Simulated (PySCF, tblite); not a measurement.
Species: C4H10FNSi2.
Atom-mapped SMILES: `[F:1][SiH2:2][N:3]([CH2:4][SiH3:5])[C:6]1=[CH:7][CH2:8]1` (hydrogens: H9, H10 on Si2; H11, H12 on C4; H13, H14, H15 on Si5; H16 on C7; H17, H18 on C8)

Geometry (GFN2-xTB, Å), atoms numbered from 1 in this order:
```
atom  x, y, z in Å
F1     1.3380    2.8354    0.3704
Si2   -0.1320    2.1962    0.5023
N3     0.0100    0.6421   -0.2390
C4     1.2795   -0.0687   -0.3751
Si5    1.6670   -1.1837    1.1284
C6    -1.0951   -0.0671   -0.5558
C7    -2.3885   -0.2068   -0.6482
C8    -1.5528   -1.3484   -1.1704
H9    -0.3812    2.1529    1.9376
H10   -1.0250    3.0289   -0.2820
H11    1.2393   -0.6614   -1.2932
H12    2.0660    0.6748   -0.5071
H13    1.7752   -0.3397    2.3197
H14    0.5769   -2.1441    1.3047
H15    2.9291   -1.8731    0.8574
H16   -3.3777    0.1469   -0.5136
H17   -1.4546   -1.5031   -2.2430
H18   -1.4828   -2.2747   -0.6046
```

Computed, not measured: PBE0/pcSseg-1 in PySCF (dipole) on a GFN2-xTB geometry, gas phase.

Take the most abundant isotopes and a rigid rotor. The values belong to one conformer with, in the numbering `[F:1][SiH2:2][N:3]([CH2:4][SiH3:5])[C:6]1=[CH:7][CH2:8]1`, F1–Si2–N3–C4 23°, Si2–N3–C4–Si5 89°, Si2–N3–C6–C7 4°.

Give the principal moments of inertia and the rotational constants in cm⁻¹.

Ia = 343.32, Ib = 414.51, Ic = 680.63 u·Å²; 505379 MHz·u·Å²/I gives 1472, 1219 and 742.5 MHz, that is A = 0.04910, B = 0.04067, C = 0.02477 cm⁻¹.

What kind of rotor is it?

An asymmetric top; Ray's κ = 0.307.

What does the inertial defect say?

Not planar: Δ = Ic − Ia − Ib = -77.20 u·Å². For a rigid frame Δ = −2 Σ m c², so Σ m c² = 38.60 u·Å² lies off the ab plane: 13.83 from hydrogen and 24.77 from heavier atoms. The atom farthest from that plane is 1.79 Å away.

Give the other two planar moments, Paa and Pbb, and the rms extents of the mass along the axes.

Paa = Σ m a² = (Ib + Ic − Ia)/2 = 375.91 and Pbb = Σ m b² = (Ia + Ic − Ib)/2 = 304.72 u·Å². With the mass M = 147.03 u, the rms extents √(P/M) along a, b and c are 1.60, 1.44, 0.51 Å.

Where do the levels up to J = 3 lie, in MHz?

Above 0(0,0):
J = 1: 1(0,1) 1962, 1(1,1) 2215, 1(1,0) 2691
J = 2: 2(0,2) 5584, 2(1,2) 5661, 2(1,1) 7091, 2(2,1) 7850, 2(2,0) 8151
J = 3: 3(0,3) 10661, 3(1,3) 10677, 3(1,2) 13388, 3(2,2) 13735, 3(2,1) 14844, 3(3,1) 16345, 3(3,0) 16495
Those of J = 1 are B + C, A + C and A + B.

Which lines would a microwave search look for?

The dipole components are |μa| = 0.11 D, |μb| = 0.07 D, |μc| = 0.23 D. Intensities carry the squares of the components, which stand as 0.23 : 0.08 : 1.00 (a : b : c). Some lines, for components of 0.1 D or more:

```json
{"type": "a", "branch": "Q", "J(Ka,Kc)": "1(1,0) ← 1(1,1)", "MHz": "477", "lower level (cm⁻¹)": "0.074"}
{"type": "a", "branch": "Q", "J(Ka,Kc)": "2(1,1) ← 2(1,2)", "MHz": "1430", "lower level (cm⁻¹)": "0.189"}
{"type": "a", "branch": "R", "J(Ka,Kc)": "2(0,2) ← 1(0,1)", "MHz": "3623", "lower level (cm⁻¹)": "0.065"}
{"type": "a", "branch": "R", "J(Ka,Kc)": "3(1,3) ← 2(1,2)", "MHz": "5016", "lower level (cm⁻¹)": "0.189"}
{"type": "a", "branch": "R", "J(Ka,Kc)": "3(0,3) ← 2(0,2)", "MHz": "5077", "lower level (cm⁻¹)": "0.186"}
{"type": "c", "branch": "R", "J(Ka,Kc)": "2(2,0) ← 1(1,0)", "MHz": "5460", "lower level (cm⁻¹)": "0.090"}
{"type": "c", "branch": "R", "J(Ka,Kc)": "2(2,1) ← 1(1,1)", "MHz": "5635", "lower level (cm⁻¹)": "0.074"}
{"type": "c", "branch": "R", "J(Ka,Kc)": "3(1,2) ← 2(0,2)", "MHz": "7803", "lower level (cm⁻¹)": "0.186"}
{"type": "c", "branch": "R", "J(Ka,Kc)": "3(2,2) ← 2(1,2)", "MHz": "8074", "lower level (cm⁻¹)": "0.189"}
{"type": "c", "branch": "R", "J(Ka,Kc)": "3(3,1) ← 2(2,1)", "MHz": "8496", "lower level (cm⁻¹)": "0.262"}
```

Estimate the classical rotational partition function at 10 K, 25 K and 200 K.

Point group C1, symmetry number σ = 1; q = (√π/σ)·√((kT/h)³/(ABC)), k/h = 20836.6 MHz/K: 4620 at 10 K, 18300 at 25 K, 413000 at 200 K.

Its GFN2-xTB frequencies are all real (lowest 35 cm⁻¹). Zero-point vibration and centrifugal distortion are left out. A rigid rotor knows nothing of internal rotation, which can split or shift real lines. Quadrupole hyperfine structure (14N) is left out.

On Arm Neoverse N1, one thread, no GPU, shared host with 64 logical CPUs at a one-minute load of 60, this took 61 s and 0.90 GiB of memory at its peak. This is the PBE0/pcSseg-1 job that gave the dipole, with the shieldings it also computed.
